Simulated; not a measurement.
Species: the praseodymium ion Pr2+. Configuration: [Xe] 4f2.5 5d0.5 (fractional occupations, a model configuration).

Method: scalar-relativistic Kohn-Sham, MS2 meta-GGA, spin-polarised, spherical densities, finite nucleus; open shells are filled with parallel spins first (spin-orbit coupling, left out, can overturn this in heavy ions); meta-GGA in the generalised Kohn-Sham scheme; Fermi nuclear charge, rms radius 4.8919 fm; computed with a radial shooting solver on a logarithmic mesh with Libxc functionals.

Energy parts (hartree):
| part | energy |
|---|---|
| total | -9236.0595 |
| kinetic | 9809.1622 |
| electron-nucleus | -22374.7853 |
| Hartree | 3544.4608 |
| exchange-correlation | -214.8972 |

Orbitals (lengths in bohr, moments of r in powers of bohr; <r^-3> diverges for s and p1/2):
| orbital | occ. | eigenvalue (hartree) | <r> | <r^-3> | <r^4> |
|---|---|---|---|---|---|
| 1s up | 1 | -1538.573 | 0.02409 | - | 1.644e-06 |
| 1s down | 1 | -1538.573 | 0.02409 | - | 1.644e-06 |
| 2s up | 1 | -248.2798 | 0.1030 | - | 0.0002693 |
| 2s down | 1 | -248.2788 | 0.1030 | - | 0.0002693 |
| 2p up | 3 | -222.0114 | 0.09055 | 8476 | 0.0001982 |
| 2p down | 3 | -222.0107 | 0.09055 | 8476 | 0.0001982 |
| 3s up | 1 | -54.23878 | 0.2718 | - | 0.01079 |
| 3s down | 1 | -54.22232 | 0.2717 | - | 0.01077 |
| 3p up | 3 | -45.87409 | 0.2703 | 1711 | 0.01132 |
| 3p down | 3 | -45.85426 | 0.2701 | 1713 | 0.01130 |
| 3d up | 5 | -34.19132 | 0.2477 | 233.8 | 0.009377 |
| 3d down | 5 | -34.17143 | 0.2475 | 234.0 | 0.009353 |
| 4s up | 1 | -11.35011 | 0.6216 | - | 0.2751 |
| 4s down | 1 | -11.29754 | 0.6214 | - | 0.2746 |
| 4p up | 3 | -8.60975 | 0.6582 | 366.8 | 0.3615 |
| 4p down | 3 | -8.54979 | 0.6578 | 366.9 | 0.3608 |
| 4d up | 5 | -4.69804 | 0.7252 | 41.49 | 0.6063 |
| 4d down | 5 | -4.62332 | 0.7248 | 41.56 | 0.6086 |
| 4f up | 2.5 | -0.61739 | 1.081 | 4.586 | 6.741 |
| 4f down | 0 | -0.52966 | 1.101 | 4.542 | 7.933 |
| 5s up | 1 | -1.99222 | 1.494 | - | 9.181 |
| 5s down | 1 | -1.95614 | 1.512 | - | 9.605 |
| 5p up | 3 | -1.32857 | 1.725 | 50.98 | 17.10 |
| 5p down | 3 | -1.29599 | 1.734 | 49.40 | 17.43 |
| 5d up | 0.5 | -0.53118 | 2.538 | 3.074 | 93.97 |
| 5d down | 0 | -0.48333 | 2.581 | 3.046 | 103.5 |

The highest occupied level is 5d up at -14.454 eV. The spin density at the nucleus is 4.038 e/bohr^3 (1s 0.021, 2s -0.232, 3s -4.661, 4s 0.946, 5s 7.964). The density falls to 0.001 e/bohr^3 at r = 3.73 bohr. Summed over all electrons, <r^2> = 44.33 bohr^2, which gives a Langevin (diamagnetic) susceptibility term of -35.1 x 10^-6 cm^3/mol. Spin moment in Bohr magnetons: 3. The electron density at the nucleus is 4.334e+05 e/bohr^3 (large components only).

Timing: the run behind this took 0.32 s on one thread (processor not recorded).
